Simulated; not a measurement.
Isolated molecules relaxed with PBE0-D4/def2-TZVP; ΔE leaves out vibrations. CCSD(T)/CBS adds triple-zeta CCSD(T) − MP2 to the extrapolated MP2 energy (def2 sets, frozen cores). DFT in def2-TZVPP. For Ge outer-core shells are correlated without core-valence functions, which leaves a few kJ/mol of doubt a bond. Scalar relativity is left out up to krypton. Each species was taken in one conformer, which may not be the lowest.

`[CH3][GeH]([CH3])[CH3]` + `COB(N)O` → `COB(N)OC` + `[CH3][GeH2][CH3]`  (substitution at a C–Ge bond)

CCSD(T)/CBS gives +89.5 kJ/mol.

**Question.** Another level gave +84.2 kJ/mol. Which?
A. MP2/def2-TZVPP
B. CAM-B3LYP/def2-TZVPP
C. PBE-D4/def2-TZVPP
D. HF/def2-TZVPP

**Answer.** C. PBE-D4 84.2, MP2/def2-TZVPP 97.4, CAM-B3LYP 77.8, HF/def2-TZVPP 73.2 kJ/mol.

Largest T1 diagnostic among the species: 0.011.

In def2-TZVPP, CCSD(T) changes the Hartree–Fock value by +15.9 kJ/mol (the triples alone add +1.1 kJ/mol) and MP2 changes it by +24.2 kJ/mol. At CCSD(T), def2-SVP lies −19.8 kJ/mol from the extrapolated value and def2-TZVPP −0.3 kJ/mol. Leaving LDA and LC-ωPBE aside and taking each functional with its dispersion term where it has one, the values, not all of them listed here, spread over 11.6 kJ/mol, from BLYP-D4 to PBE-QIDH.

CCSD(T)/CBS has its own doubt, a few kJ/mol and more with outer-core shells, so smaller differences from it don't rank the levels.

Wall-clock times of runs on species here (11 to 14 atoms): BLYP-D4/def2-TZVPP single point (4 runs), 1.6 to 3.9 s each on 2 to 8 threads; CCSD(T)/def2-TZVPP single point (4 runs), 7.5 s to 4.2 min each on 2 to 8 threads, plus one NVIDIA H100 GPU for one of the runs. They ran on Arm Neoverse V1 or Intel Xeon Platinum 8488C (where recorded). Some hosts and some GPUs were shared, and the program was a development build.
